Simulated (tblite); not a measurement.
Compound: C₇H₁₅PSi.
Atom-mapped SMILES: `[CH3:1][CH2:2][CH2:3][P:4]1[CH:5]=[C:6]([SiH3:7])[CH2:8][CH2:9]1` (hydrogens: H10, H11, H12 on C1; H13, H14 on C2; H15, H16 on C3; H17 on C5; H18, H19, H20 on Si7; H21, H22 on C8; H23, H24 on C9)

Cartesian coordinates in Å at the GFN2-xTB level; atoms count from 1:
```
atom  x, y, z in Å
C1    -3.439   -0.156    0.923
C2    -2.364    0.713    0.279
C3    -1.479   -0.098   -0.660
P4    -0.195    0.982   -1.495
C5     0.938    1.143   -0.075
C6     1.881    0.207    0.015
Si7    3.181    0.098    1.370
C8     1.842   -0.843   -1.060
C9     0.905   -0.367   -2.175
H10   -4.092   -0.580    0.163
H11   -2.985   -0.974    1.479
H12   -4.046    0.430    1.608
H13   -2.835    1.526   -0.280
H14   -1.746    1.163    1.060
H15   -2.088   -0.542   -1.453
H16   -0.981   -0.904   -0.113
H17    0.837    1.964    0.618
H18    2.948    1.153    2.354
H19    4.509    0.238    0.766
H20    3.077   -1.219    2.006
H21    2.845   -1.036   -1.447
H22    1.487   -1.780   -0.620
H23    0.307   -1.175   -2.599
H24    1.482    0.079   -2.990
```

Computed with GFN2-xTB (tblite): harmonic, unscaled wavenumbers at the GFN2-xTB geometry, gas phase. Errors from tens to a few hundred cm⁻¹ against measured bands are possible. Modes of hydrogen on silicon can be 10 to 20 % off. One conformer, not necessarily the lowest.

Harmonic wavenumbers (cm⁻¹): 40.6, 63.4, 66.2, 89.5, 116.7, 140.2, 190.6, 227.8, 247.5, 273.2, 340.3, 386.0, 414.2, 507.3, 535.3, 554.9, 688.3, 717.9, 744.1, 764.5, 776.4, 777.8, 785.0, 789.1, 803.6, 841.8, 856.9, 942.9, 949.6, 1006.0, 1014.1, 1072.3, 1080.8, 1107.2, 1116.5, 1162.6, 1193.9, 1213.1, 1218.0, 1248.5, 1270.6, 1296.0, 1338.0, 1414.9, 1442.8, 1451.7, 1479.1, 1492.7, 1503.9, 1506.0, 1620.1, 2236.8, 2248.5, 2281.2, 2928.5, 2932.8, 2940.7, 2953.3, 2962.3, 2966.6, 2976.3, 2977.2, 3025.6, 3030.9, 3037.3, 3074.3.

A = 1697, B = 639.0, C = 533.4 MHz; mass 158.068 u (most abundant isotopes); point group C1, symmetry number 1.

Task: Zero-point energy?

Result: Half the sum of the wavenumbers: 42726 cm⁻¹ = 122.16 kcal/mol.

Task: Entropy at 350 K, 1 bar (ideal gas, RRHO, classical rotation)?

Result: Translation 41.91, rotation 31.18, vibration 46.24: S = 119.3 cal/(mol K).

Task: And Cp and H(350 K) − H(0)?

Result: Cp = 54.16 cal/(mol K), of which vibrations give 46.22 (their classical limit is 66 R = 131.2); H(350 K) − H(0) = 11.02 kcal/mol without the zero-point energy, 8.24 from vibrations.

Task: Which modes carry the vibrational entropy at 350 K?

Result: 40.6 cm⁻¹: 5.55; 63.4 cm⁻¹: 4.66; 66.2 cm⁻¹: 4.58; 89.5 cm⁻¹: 3.99; 116.7 cm⁻¹: 3.47; 140.2 cm⁻¹: 3.11 cal/(mol K); the other 60 give 20.89 together.

Task: What must be added to the electronic energy to get the Gibbs energy at 350 K and 1 bar?

Result: ZPE + [H(350 K) − H(0)] − T·S = 122.16 + 11.02 − 41.76 = 91.42 kcal/mol.

Task: How do the functions run with temperature in this model?

Result: 
```
 T (K)  S (cal/(mol K))  Cp (cal/(mol K))  H − H(0) (kcal/mol)  G − H(0) (kcal/mol)  ln q(vib)
    50             62.6              15.8                 0.56                -2.57       0.85
   100             75.8              22.7                 1.53                -6.05       2.66
298.15            111.2              47.4                 8.39               -24.77       9.67
373.15            122.9              57.1                12.31               -33.55      12.21
   500            141.6              71.3                20.48               -50.34      16.46
   750            174.6              91.2                40.98               -89.98      24.55
  1000            202.8             104.3                65.52              -137.24      32.09
```

q(vib) and H(0) count from the zero-point level.

Task: Blend soft modes into free rotors: weight 1/[1 + (100 cm⁻¹/ν̃)⁴] for the oscillator and the rest for a rotor with moment μB/(μ + B), μ = h/(8π²ν), B = 10⁻⁴⁴ kg m². What vibrational entropy results?

Result: 41.83 cal/(mol K) in place of 46.24, which changes −T·S at 350 K by +1.55 kcal/mol.

Hindered rotation and anharmonicity are outside this model. Other conformers, if any are populated, would add a mixing term that is left out. The structure is chiral; the term R ln 2 for an equal mix with its mirror image is left out.
